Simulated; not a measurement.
Reactions of `C#CC=C`.

Computed with an electronic-structure code on PBE0-D4/def2-TZVP structures; ΔE is electronic, products minus reactants. CCSD(T)/CBS is the MP2 limit (def2-TZVPP, def2-QZVPP) plus CCSD(T) − MP2 in def2-TZVPP, frozen cores. This one scheme is used for every species, atoms too. DFT in def2-TZVPP. Open shells (•) are unrestricted, without spin–orbit coupling. Spin–orbit coupling would lower the free atoms: a little for C. Bonds to Ga are less sure, by a few kJ/mol each and by 10 to 20 or more in all where they break to atoms, as the def2 sets lack core-valence functions. Scalar relativity is left out up to krypton. One conformer a species, not always the lowest.

| reaction | CCSD/CBS(def2) (kcal/mol) | B97M-V (kcal/mol) | revPBE-D4 (kcal/mol) | HF/CBS(def2) (kcal/mol) |
| --- | --- | --- | --- | --- |
| `C#CC=C` + CH₃OH → `C=COC` + `C#C` | 8.5 | 8.6 | 8.7 | 8.2 |
| `C#CC=C` + `C=C=N` → `C#CN=C=C` + `C=C` | 15.0 | 13.7 | 12.2 | 14.4 |
| `C#CC=C` → `C=C=C=C` | 9.4 | 2.2 | 1.5 | 11.1 |
| `C#CC=C` → 4 C• + 4 H• | 835.0 | 854.4 | 859.1 | 628.3 |
| `C#CC=C` + `C=CCN[SiH3]` → `C=CCN([SiH3])C=C` + `C#C` | 5.7 | 7.4 | 5.2 | 9.2 |
| `C#CC=C` + `[SiH3][GaH2]` → `C#C[SiH2][GaH2]` + `C=C` | -10.0 | -7.2 | -6.5 | -9.9 |

Task: Give the CCSD(T)/CBS values in the same order. (Estimate.)

Result: The calculation gave: 8.4, 14.8, 8.5, 850.6, 5.1, -9.8 kcal/mol.

Largest T1 diagnostic: 0.015, for `C#CN=C=C`.

Wall-clock times of runs on species here (4 to 18 atoms): revPBE-D4/def2-TZVPP single point (12 runs), 0.3 to 7.5 s each on 2 to 4 threads, plus one NVIDIA H100 GPU for one of the runs; PBE0-D4/def2-TZVP vibrational analysis (11 runs), 6 s to 4.2 min each on 2 to 4 threads. They ran on various AMD EPYC, Arm Neoverse and Intel Xeon processors (where recorded). Some hosts and some GPUs were shared, so the times are rough. The program was a development build.
